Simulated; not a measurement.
A set of 12 reactions (substitution), with CCSD(T)/CBS values in kJ/mol:

```tsv
reaction	ΔE
`C[CH](C)[Ga]([OH])[SH]` + CH₃OH → `COC(C)C` + `[OH][GaH][SH]`	41.9
`[CH3][AlH][C](=O)S` + `O[SiH3]` → `O=C(S)O[SiH3]` + `[CH3][AlH2]`	1.6
`B/C=[CH]\[GaH][SiH3]` + `[SiH3][SeH]` → `B/C=C/[Se][SiH3]` + `[SiH3][GaH2]`	35.9
`F/C=C(/F)C=C(F)F` + H–F → `FC=C(F)F` + `F/C=C/F`	106.9
`[TeH]CI` + H–F → `FCI` + H₂Te	64.5
`[CH3][GeH]([CH3])[C]#N` + `O[SiH2][SeH]` → `CO[SiH2][SeH]` + `[CH3][GeH2][C]#N`	98.2
`C=C(Cl)CF` + HI → `C=C(Cl)I` + `CF`	33.8
`C[SiH](O)[Si](O)(F)F` + `BNB` → `BN(B)C` + `O[SiH2][Si](O)(F)F`	87.3
`CC(O)(F)C=O` + `CNC=N` → `CN(C=N)C=O` + `CC(O)F`	-51.8
`C[O][Al]([F])[Br]` + `[NH2][SnH2][F]` → `C[NH][SnH2][F]` + `[OH][Al]([F])[Br]`	-17.4
`CBB(C)F` + `N=C(O)O` → `CN=C(O)O` + `CBBF`	82.5
`O=COC(F)(F)F` + CH₃NH₂ → `CNC(F)(F)F` + `O=CO`	-55.2
```

Isolated molecules relaxed with PBE0-D4/def2-TZVP; ΔE leaves out vibrations. CBS: MP2 limit from def2 TZ/QZ plus the TZ coupled-cluster correction, frozen cores. This one scheme is used for every species. Double bonds are as drawn, so ΔE can hold a change between cis and trans. Functionals use def2-TZVPP. B3LYP here is the variant with VWN-RPA as its local correlation; programs differ in this. Elements past krypton have def2 core potentials. For Br, Ga, Ge, I, Se, Sn, Te outer-core shells are correlated without core-valence functions, which leaves a few kJ/mol of doubt a bond. Scalar relativity is left out up to krypton. One conformer a species, not always the lowest.

Q: Give the mean, mean absolute and largest difference (level minus CCSD(T)/CBS, kJ/mol) for: PBE-D4, r2SCAN-D4, ωB97M-V, B2PLYP, r2SCAN, PBE0, B3LYP, HF/def2-TZVPP, MP2/def2-TZVPP, HF/def2-QZVPP, SCS-MP2/def2-QZVPP, HF/CBS(def2), MP2/CBS(def2), CCSD/CBS(def2). (Best estimate.)

A: Computed: 
```tsv
level	mean	mean absolute	largest
PBE-D4	-5.0	5.6	-21.2
r2SCAN-D4	-3.9	7.4	-26.2
ωB97M-V	-3.6	7.1	-22.3
B2PLYP	-5.0	6.3	-20.0
r2SCAN	-4.3	7.8	-27.5
PBE0	-5.0	7.4	-24.2
B3LYP	-7.8	9.9	-33.8
HF/def2-TZVPP	-9.9	16.3	-40.6
MP2/def2-TZVPP	0.5	4.5	12.6
HF/def2-QZVPP	-10.1	16.4	-39.4
SCS-MP2/def2-QZVPP	-1.9	2.6	-6.6
HF/CBS(def2)	-10.1	16.4	-39.3
MP2/CBS(def2)	2.4	6.6	18.5
CCSD/CBS(def2)	-0.6	1.8	-4.3
```

The largest T1 diagnostic in the set is 0.016, for `[CH3][AlH][C](=O)S` (customary mark 0.02).

CCSD(T)/CBS is a level of theory with its own doubt, and the functionals carry their triple-zeta basis error, so these figures describe this set and don't rank the functionals.

Wall-clock times of runs on species here (2 to 15 atoms): PBE-D4/def2-TZVPP single point (47 runs), 0.2 to 11 s each on 2 to 8 threads, plus one NVIDIA H100 GPU for 3 of the runs; B97M-V/def2-TZVPP single point (36 runs), 0.45 to 19 s each on 2 to 8 threads; MP2/def2-QZVPP single point (37 runs), 3.4 to 53 s each on 2 to 8 threads, plus one NVIDIA H100 GPU for 3 of the runs; PBE0-D4/def2-TZVP vibrational analysis (36 runs), 1.2 s to 4.5 min each on 2 to 8 threads. They ran on various AMD EPYC, Arm Neoverse and Intel Xeon processors (where recorded). Some hosts and some GPUs were shared with other jobs. The program was a development build.
